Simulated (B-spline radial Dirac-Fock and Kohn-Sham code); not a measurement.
# Th⁸⁷⁺: scattering cross sections and density moments

System: the Th⁸⁷⁺ ion, [He] 2s1.

Input file task.json (cfg lists n, l and occupation; rrms is the nuclear radius in fm):

```json
{"items": [{
  "Z": 90,
  "q": 87,
  "cfg": [[1, 0, 2], [2, 0, 1]],
  "A": 232,
  "rrms": 5.7848,
  "do": ["scatter"],
  "s": [0.0, 0.05, 0.1, 0.15, 0.2, 0.25, 0.3, 0.35, 0.4, 0.45, 0.5, 0.6, 0.7, 0.8, 0.9, 1.0, 1.1, 1.2, 1.4, 1.6, 1.8, 2.0, 2.5, 3.0, 3.5, 4.0, 5.0, 6.0],
  "pz": [0, 0.1, 0.2, 0.3, 0.4, 0.5, 0.6, 0.8, 1.0, 1.2, 1.4, 1.6, 1.8, 2.0, 2.5, 3.0, 4.0, 5.0, 7.0, 10.0, 15.0, 20.0, 30.0, 40.0, 60.0, 100.0],
  "hv_scatter": [5000, 10000, 17479.3, 20000, 30000, 200000, 500000, 1000000]
}]}
```

Run with: `python xray_run.py task.json out`

The computed values come from a radial B-spline solver: Dirac-Fock densities.

| Property | Result |
| --- | --- |
| Sum of ⟨r⟩ | 0.08420 bohr |
| Sum of ⟨r²⟩ | 0.004337 bohr² |
| Sum of ⟨1/r⟩ | 267.45 per bohr |
| Langevin diamagnetic susceptibility | -0.00343 × 10⁻⁶ cm³/mol |
| Lamb shielding (α²/3)Σ⟨1/r⟩ | 4747 ppm |

Coherent scattering is the Thomson cross section weighted by f₀², without anomalous dispersion; incoherent scattering is Klein-Nishina weighted by S. The Lamb formula is the non-relativistic shielding expression. Electron correlation is left out. A dash stands where the photon energy is too low for the impulse approximation behind that column.

| hν (keV) | coherent (b) | incoherent (b) | incoherent per electron (b) |
| --- | --- | --- | --- |
| 5 | 5.977 | – | – |
| 10 | 5.946 | – | – |
| 17.4793 | 5.864 | – | – |
| 20 | 5.827 | – | – |
| 30 | 5.640 | – | – |
| 200 | 2.220 | 0.5764 | 0.192 |
| 500 | 0.7346 | 0.6443 | 0.215 |
| 1000 | 0.2332 | 0.5550 | 0.185 |

Incoherent scattering overtakes coherent scattering between 500 and 1000 keV.
